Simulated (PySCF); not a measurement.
Identify the compound

Molecular formula: C5H10F2OSi. Simulated spectra:

1H NMR (300 MHz, computed): δ 6.23 (m, 1H), 4.17 (m, 2H), 4.13 (m, 1H), 3.53 (m, 2H), 1.04 (m, 2H), 0.66 (m, 2H).

13C{1H} NMR (computed): δ 126.5 (CH), 67.9 (CH2, 2C), 8.7 (CH2, 2C).

- PBE0-D3(BJ)/def2-SVP structure
- GIAO PBE0/pcSseg-1 shieldings
- program: PySCF 2.14
- one conformer, relativity neglected, no solvent, rapidly exchanging positions averaged

References, each an isolated molecule treated in the same way: 1H, 13C vs TMS.

Q: Which of these isomers gave the spectra?
A. FC(F)[C@H]1C[SiH2]CCO1
B. C[C@@H]1C[SiH2][C@@H](F)[C@H](F)O1
C. FC(F)[SiH]1CCOCC1
D. C[C@@H]1C[SiH2][C@@H](F)[C@@H](F)O1

A: C. 

1. The formula gives 1 degree of unsaturation (1 ring in the answer).
2. 3 carbon signals for 5 carbons: some carbons are equivalent by symmetry or fast rotation.
3. Carbon types of the structure: 1 × CH, 4 × CH2, leaving 1 H on heteroatoms.
4. δC 126.5: sp3 CH bonded to 2 F and Si; 2 electronegative neighbours deshield it.
5. δC 67.9: sp3 CH2 bonded to O; the inductive effect lowers its shielding.
6. δC 8.7: sp3 CH2 bonded to Si; an electropositive neighbour leaves it electron-rich and shielded.
7. δH 6.23: hydrogen on an sp3 CH bonded to 2 F and Si; its carbon carries F, hence the downfield position.
8. δH 4.17, 3.53: hydrogen on an sp3 CH2 bonded to O; its carbon carries O, which withdraws density.

The others: C[C@@H]1C[SiH2][C@@H](F)[C@H](F)O1 would give 5 carbon signals, not 3; C[C@@H]1C[SiH2][C@@H](F)[C@@H](F)O1 would give 5 carbon signals, not 3; FC(F)[C@H]1C[SiH2]CCO1 would give 5 carbon signals, not 3.

Splittings by 19F in the carbon and heteronuclear signals aren't shown, as no couplings were computed. Shifts are as computed. Against solution values, carbons near 30 ppm lie about +2 ppm off and those near 130 ppm about +5 ppm. Of 1211 compounds with measured shifts, 218 miss one by over three times the rms of a fit or turn the order of signals round; such compounds aren't used in these exercises. Multiplicities follow the n + 1 count of equivalent neighbours, as no J values were calculated; m marks all less simple cases, F and P coupling included.

Timing: 4 timed runs behind this (PBE0/pcSseg-1 NMR shielding; inputs of 19 atoms) needed 32 to 85 s of wall time each, on one thread of various Arm Neoverse and Intel Xeon processors. The hosts were shared, so the times are rough.
